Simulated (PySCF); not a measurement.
Species: ZnMe2(tn), C5H16N2Zn (singlet state).
Structure used (PBE0-D3(BJ)/def2-SVP), in Å, numbered top down from 1:
```xyz
24
C5H16N2Zn angstrom
Zn     1.3212    0.0067    0.5477
C      0.7198   -0.0209    2.4612
H     -0.3726    0.0974    2.5960
H      1.1883    0.7805    3.0604
H      0.9869   -0.9658    2.9692
C      2.8622    0.0365   -0.7379
H      2.5340   -0.0127   -1.7954
H      3.5647   -0.8046   -0.5975
H      3.4743    0.9527   -0.6517
N     -0.0460    1.5259   -0.4031
C     -1.4769    1.2815   -0.2806
C     -1.9133   -0.0207   -0.9383
C     -1.4516   -1.3102   -0.2730
N     -0.0183   -1.5332   -0.4078
H      0.2074    2.3994    0.0564
H      0.2318    1.6236   -1.3795
H     -1.7154    1.2405    0.7944
H     -2.0789    2.1055   -0.7100
H     -3.0149   -0.0309   -0.9555
H     -1.6049   -0.0211   -2.0014
H     -2.0447   -2.1473   -0.6893
H     -1.6796   -1.2636    0.8042
H      0.2528   -1.6256   -1.3865
H      0.2530   -2.4022    0.0497
```

Computed, not measured: PySCF, TDDFT PBE0/def2-SVPD, vertical, gas phase, core orbitals frozen in the response.

Kohn–Sham orbitals with the atoms that hold most of them (Löwdin shares over 4%, at most four atoms; ? is withheld):

```tsv
orbital	ε (eV)	atoms
LUMO+2	0.77	Zn1 19%, H22 9%, H17 9%, H16 6%
LUMO+1	0.56	Zn1 23%, H15 10%, H24 9%, H23 6%
LUMO	0.10	Zn1 10%, C12 9%, H16 7%, H23 7%
HOMO	-5.66	?
HOMO-1	-6.19	?
HOMO-2	-7.63	N14 27%, N10 27%, Zn1 8%, C13 7%
HOMO-3	-9.12	C6 25%, C2 23%, H9 11%, H5 10%
```

(1) Give the leading atoms of the HOMO.

(2) Give the leading atoms of the HOMO-1.

(3) How does S1 compare with the orbital gap of 5.76 eV?

(4) Give energy, strength and leading configuration of S1, S2, S3 and S5, and follow the Löwdin shares of the leading atoms from the occupied to the empty orbital.

## Answers

(1) C6 (bonded to Zn and 3 H) 31%; C2 (bonded to Zn and 3 H) 26%; Zn1 (bonded to 2 C and 2 N) 17%; H7 (bonded to C) 5%. By element: carbon 58% or more, zinc 17%, hydrogen 5% or more.

(2) C2 (bonded to Zn and 3 H) 22%; Zn1 (bonded to 2 C and 2 N) 20%; C6 (bonded to Zn and 3 H) 18%; N14 (bonded to C, Zn and 2 H) 8%. By element: carbon 40% or more, zinc 20%, nitrogen 8% or more.

(3) S1 is at 4.89 eV (f = 0.024), 0.87 eV below the gap, made of HOMO→LUMO (95%). Without the coupling terms of the response equations the lowest excitation would equal the gap.

(4) 
- S1 (4.89 eV, f 0.024), HOMO→LUMO (95%): C6 31% → at most 8%, C2 26% → at most 8%, Zn1 17% → 10%, C12 at most 5% → 9%; the Löwdin share of zinc is 17% in HOMO and 10% in LUMO
- S2 (5.26 eV, f 0.0000), HOMO→LUMO+1 (97%): C6 31% → at most 7%, C2 26% → at most 7%, Zn1 17% → 23%, H15 at most 5% → 10%; the Löwdin share of zinc is 17% in HOMO and 23% in LUMO+1
- S3 (5.33 eV, f 0.011), HOMO-1→LUMO (78%): C2 22% → at most 8%, Zn1 20% → 10%, C12 at most 9% → 9%; the Löwdin share of zinc is 20% in HOMO-1 and 10% in LUMO
- S5 (5.75 eV, f 0.033), HOMO-1→LUMO+1 (96%): C2 22% → at most 7%, Zn1 20% → 23%, H15 at most 9% → 10%; the Löwdin share of zinc is 20% in HOMO-1 and 23% in LUMO+1

Time: 86 s wall, 3.2 min CPU (with the writing of density and orbital grids); peak memory 1.9 GiB. Hardware: 2 threads of an Intel Xeon 6975P-C, shared host with 192 logical CPUs at a one-minute load of 127.
